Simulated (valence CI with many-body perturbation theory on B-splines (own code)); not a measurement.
Md18+: magnetic and hyperfine properties of the levels

Calculated by relativistic CI+MBPT: five valence electrons over a frozen Dirac-Fock core [Xe] 4f14 5d10, a basis of 7 s, 7 p, 7 d, 7 f, 4 g, 2 h functions for each j, with the one-electron correlation potential Σ1 (screened to all orders), the two-electron term Σ2, the three-electron term Σ3, Breit, model QED; selected single and double excitations, second order for the rest (own B-spline code, finite nucleus).

No measured levels were compared; by estimate terms of the open shell hold to a few per cent of their energy, and close levels can change places; configurations with another count of f electrons can be misplaced by thousands of cm⁻¹. Core correlation moves these levels by up to 21000 cm⁻¹, and in measured spectra 5 to 20 % of such shifts remained as error; rates that hang on mixing are uncertain with them. Among the levels kept, up to 600 cm⁻¹ of a level comes from second order outside the variational space, and about a tenth of that is noise between levels of different J, which matters for small intervals. Only levels of the ground parity were solved; by the run's estimate the other parity begins above the list, which can be wrong where configurations are misplaced.

A/g_I is the dipole constant over the nuclear g factor μ/I (μ in nuclear magnetons, uniformly magnetised nucleus), B/Q the quadrupole constant per barn. Both hold the static response of the core; the bare values leave it out. Large factors of s and p1/2 electrons are usually good to 5 to 10 %; those of open d and f shells near neutrality can be off by tens of per cent, and small factors of p3/2, d and f electrons come from cancelling terms and can be off by a factor of two or in sign, in half-filled shells by more. B is blank for J = 1/2, where it vanishes, and for nearly pure S terms. Energies count from the lowest level.

Levels are named by their leading jj configuration (3d3/2^4 stands for four electrons in 3d with j = 3/2), which in mixed levels can hold well under half, so a name can repeat and another be missing. Letters in brackets count levels of one name in rising energy.

| Level | E (cm⁻¹) | g | A/g_I (MHz) | A/g_I bare | B/Q (MHz/b) | B/Q bare |
| --- | --- | --- | --- | --- | --- | --- |
| (5f5/2^3 6s^2) J=9/2 | 0.0 | 0.787 | 2310 | 2280 | 674 | 584 |
| (5f5/2^3 6s^2) J=3/2 | 16592 | 0.782 | 32.7 | 119 | -333 | -356 |
| (5f5/2^2 5f7/2 6s^2) J=11/2 [a] | 22110 | 0.975 | 1760 | 2020 | 1340 | 941 |
| (5f5/2^3 6s^2) J=5/2 | 28836 | 0.775 | 3010 | 2840 | 800 | 606 |
| (5f5/2^2 5f7/2 6s^2) J=9/2 | 33526 | 1.010 | 2010 | 2450 | -1270 | -997 |
| (5f5/2^2 5f7/2 6s^2) J=13/2 | 36344 | 1.056 | 1620 | 2130 | 2970 | 2030 |
| (5f5/2^2 5f7/2 6s^2) J=3/2 [a] | 37656 | 1.371 | 414 | 1400 | -814 | -707 |
| (5f5/2^2 5f7/2 6s^2) J=5/2 [a] | 38622 | 0.965 | 1940 | 2080 | -2570 | -1980 |
| (5f5/2^2 5f7/2 6s^2) J=7/2 [a] | 40584 | 1.017 | 2160 | 2570 | -2760 | -2090 |
| (5f5/2^2 5f7/2 6s^2) J=15/2 | 46813 | 1.098 | 1450 | 2120 | 5020 | 3390 |
| (5f5/2^2 5f7/2 6s^2) J=7/2 [b] | 47421 | 1.065 | 1440 | 1770 | 1660 | 1130 |
| (5f5/2^2 6s^2 6p1/2) J=9/2 | 51349 | 0.852 | 25300 | 24300 | 2300 | 1580 |
| (5f5/2^2 5f7/2 6s^2) J=11/2 [b] | 52839 | 1.071 | 1700 | 2160 | 1690 | 1060 |
| (5f5/2^2 5f7/2 6s^2) J=3/2 [b] | 53788 | 1.009 | -183 | 340 | 398 | 400 |
| (5f5/2^2 5f7/2 6s^2) J=5/2 [b] | 54599 | 1.140 | 1900 | 2620 | 2230 | 1670 |
| (5f5/2^2 5f7/2 6s^2) J=1/2 | 54977 | 0.326 | 4290 | 4680 |  |  |
| (5f5/2 5f7/2^2 6s^2) J=13/2 [a] | 55938 | 0.997 | 1940 | 2100 | 4020 | 2970 |
| (5f5/2 5f7/2^2 6s^2) J=9/2 [a] | 57092 | 1.127 | 4010 | 4460 | 1760 | 1180 |
| (5f5/2 5f7/2^2 6s^2) J=7/2 [a] | 64044 | 0.969 | -8590 | -7780 | -1120 | -935 |
| (5f5/2 5f7/2^2 6s^2) J=9/2 [b] | 64183 | 1.074 | 1790 | 2270 | -1040 | -751 |
| (5f5/2^2 6s^2 6p1/2) J=5/2 | 66079 | 0.747 | 46000 | 43600 | 67.4 | 473 |
| (5f5/2 5f7/2^2 6s^2) J=15/2 | 66083 | 1.055 | 1530 | 1890 | 5940 | 4210 |
| (5f5/2 5f7/2^2 6s^2) J=3/2 [a] | 67530 | 1.227 | 990 | 1400 | -204 | -48.9 |
| (5f5/2^2 6s^2 6p1/2) J=7/2 | 68266 | 0.922 | -13100 | -12100 | -672 | -764 |
| (5f5/2 5f7/2^2 6s^2) J=11/2 [a] | 68267 | 1.058 | 1350 | 1620 | 1430 | 977 |
| (5f5/2 5f7/2^2 6s^2) J=5/2 [a] | 73912 | 1.177 | 2920 | 3380 | -2510 | -1810 |
| (5f5/2^2 6s^2 6p1/2) J=3/2 | 75286 | 0.899 | -30500 | -28800 | -81.7 | 20.2 |
| (5f5/2 5f7/2^2 6s^2) J=1/2 | 76784 | 0.336 | 25800 | 24100 |  |  |
| (5f5/2 5f7/2^2 6s^2) J=11/2 [b] | 77309 | 1.126 | 4430 | 4900 | 925 | 560 |
| (5f5/2 5f7/2^2 6s^2) J=9/2 [c] | 77947 | 1.040 | 1850 | 2030 | 2080 | 1500 |
| (5f5/2 5f7/2^2 6s^2) J=7/2 [b] | 79205 | 1.359 | -13.2 | 1090 | 4410 | 3070 |
| (5f5/2 5f7/2^2 6s^2) J=13/2 [b] | 81415 | 1.063 | 2620 | 3000 | 3590 | 2680 |
| (5f5/2 5f7/2 6s^2 6p1/2) J=9/2 [a] | 85315 | 1.042 | -3940 | -3210 | 636 | 19.2 |
| (5f5/2 5f7/2^2 6s^2) J=17/2 | 86047 | 1.057 | 1530 | 1910 | 9400 | 6740 |
| (5f5/2 5f7/2 6s^2 6p1/2) J=11/2 | 86736 | 1.014 | 17400 | 16900 | 1150 | 189 |
| (5f5/2 5f7/2^2 6s^2) J=3/2 [b] | 87216 | 0.925 | -6940 | -6330 | 1620 | 1200 |
| (5f5/2 5f7/2^2 6s^2) J=5/2 [b] | 88015 | 0.973 | 2260 | 2580 | -403 | -243 |
| (5f5/2 5f7/2 6s^2 6p1/2) J=7/2 [a] | 88259 | 1.037 | 5550 | 5750 | -682 | -522 |
| (5f7/2^3 6s^2) J=15/2 | 91593 | 1.050 | 1530 | 1670 | 5570 | 4040 |
| (5f7/2^3 6s^2) J=9/2 | 91811 | 1.121 | 1870 | 2250 | -973 | -660 |

Cost: the run behind this took 17 min of wall time on one thread of Arm Neoverse V1. The host was shared with other jobs, which can slow a run.
